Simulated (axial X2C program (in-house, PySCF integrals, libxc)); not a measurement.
Nuclear properties of FlF

Calculated with an in-house all-electron X2C program for linear molecules (integrals from PySCF): two-component X2C with atomic mean-field Coulomb and Gaunt terms, Gaussian nuclei, basis Fl dyall-cv3z, F dyall-av3z with contracted cores.

R = 2.263 Å (near the PBE0 minimum at charge 0 of the determinant lowest at the starting distance; the state shown can have its own minimum elsewhere).

Input and command:
```json
{"zs": [114, 9], "q": 0, "bas": ["dyall-cv3z", "dyall-av3z"], "r0": 2.07, "levels": ["PBE0", "HF", "TPSSh", "LDA", "r2SCAN"], "nst": 3}
```
```bash
python soeom.py task.json out
```

Keys: zs atomic numbers; q charge; bas basis sets; r0 starting distance in Å; levels methods; nst determinants followed.

Determinant lowest in the PBE0 search, Ω = 1/2 (⟨Sz⟩ = -0.23, ⟨Lz⟩ = 0.73 at PBE0), spin on the atoms Fl -0.31, F 0.07:

```csv
level,Eeff magnitude (GV/cm),Ws magnitude Fl (kHz),A∥/gI Fl (MHz),qzz Fl (a.u.),A∥/gI F (MHz),qzz F (a.u.),μ (D)
PBE0,722,3770,51500,-1.63,150,1.41,-4.78
HF,1170,6120,67200,-2.76,202,1.39,-5.46
TPSSh,661,3440,50000,-1.24,145,1.41,-4.67
LDA,585,3040,45900,-1.25,136,1.28,-4.52
r2SCAN,621,3230,54100,-0.13,160,1.38,-4.71
```

Eeff is the effective electric field on the electron electric dipole moment in this Ω state and Ws the scalar–pseudoscalar constant of the nucleus named (defined with the proton number Z and per Ω); A∥ (defined per Ω) follows by multiplying with gI = μI/(I μN); qzz is the electric field gradient, eQq0 = 234.96 MHz × Q/barn × qzz; μ is positive if the F end (last atom) is positive. The operators were transformed with the bare-nucleus X2C matrices; with these basis sets, hyperfine constants and field gradients can be off by tens of per cent, and where levels differ in sign neither size nor sign is settled.

Question: With gI(19F) = 5.2577 (g factors from the IAEA table of nuclear moments by Stone), turn the PBE0 values of the first state into constants in MHz.

Answer: A∥(19F) = 150 × 5.2577 = 789 MHz.

Each state is one determinant with collinear spin. Unrestricted Hartree–Fock can overshoot spin polarisation at the nuclei. The search compared states at one distance, so a state with another bond length can lie lower. Where a field gradient or hyperfine factor spreads by more than a factor of two over the levels, a constant derived from it is not to be relied on.

Run time: a run of the calculation behind this (2 atoms in its input) took 6.1 s on one thread of Intel Xeon at 2.3 GHz. The host was shared with other jobs.
